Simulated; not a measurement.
Reactions of C$_{2}$H$_{2}$F$_{2}$Si, SMILES `C#C[SiH](F)F`.

Computed with an electronic-structure code on PBE0-D4/def2-TZVP structures; ΔE is electronic, products minus reactants. CCSD(T)/CBS is the MP2 limit (def2-TZVPP, def2-QZVPP) plus CCSD(T) − MP2 in def2-TZVPP, frozen cores. This one scheme is used for every species, atoms too. Functionals use def2-TZVPP. Open shells (•) are unrestricted, without spin–orbit coupling. Spin–orbit coupling would lower the free atoms: a little for C, F, Si. For Ga, Se outer-core shells are correlated without core-valence functions, so the limit isn't a true one: a few kJ/mol of doubt a bond, and 10 to 20 or more in all where bonds break to atoms. Scalar relativity is left out up to krypton. One conformer a species, not always the lowest.

| reaction | PBE-D4 (kcal/mol) | ωB97X-V (kcal/mol) | CCSD(T)/CBS(def2) (kcal/mol) |
| --- | --- | --- | --- |
| `C#C[SiH](F)F` + `FB[SeH]` → `C#C[Se]BF` + `F[SiH2]F` | 18.4 | 19.7 | 20.6 |
| `C#C[SiH](F)F` + `BOCCO` → `BOC[SiH](F)F` + `C#CCO` | 9.5 | 11.3 | 13.1 |
| `C#C[SiH](F)F` + H₂S → `C#CS` + `F[SiH2]F` | 17.2 | 19.3 | 20.8 |
| `C#C[SiH](F)F` + H₂S → `F[SiH](F)S` + `C#C` | -5.8 | -5.4 | -4.8 |
| `C#C[SiH](F)F` + `N[SiH2]F` → `F[SiH2]N[SiH](F)F` + `C#C` | -7.6 | -9.5 | -9.6 |
| `C#C[SiH](F)F` → `FC1=C(F)[SiH2]1` | 101.8 | 111.9 | 122.5 |
| `C#C[SiH](F)F` + `CF` → `C#C[SiH](F)CF` + H–F | 37.4 | 40.5 | 40.5 |
| `C#C[SiH](F)F` + `C[O][Ga]([SH])[O]C` → `C#C[SiH](F)OC` + `C[O][Ga]([F])[SH]` | 0.2 | -0.4 | 1.5 |
| `C#C[SiH](F)F` + H₂ → `C#C[SiH2]F` + H–F | 30.3 | 31.8 | 31.7 |
| `C#C[SiH](F)F` → 2 C• + 2 F• + 2 H• + Si• | 757.8 | 741.4 | 746.2 |

Largest T1 diagnostic: 0.014, for `FC1=C(F)[SiH2]1`.

Wall-clock times of runs on species here (2 to 13 atoms): PBE-D4/def2-TZVPP single point (22 runs), 0.1 to 3.4 s each on 2 to 4 threads, plus one NVIDIA H100 GPU for one of the runs; PBE0-D4/def2-TZVP vibrational analysis (19 runs), 0.15 s to 4.4 min each on 2 to 4 threads, plus one NVIDIA H100 GPU for one of the runs. They ran on various AMD EPYC, Arm Neoverse and Intel Xeon processors (where recorded). Some hosts and some GPUs were shared, and the program was a development build.
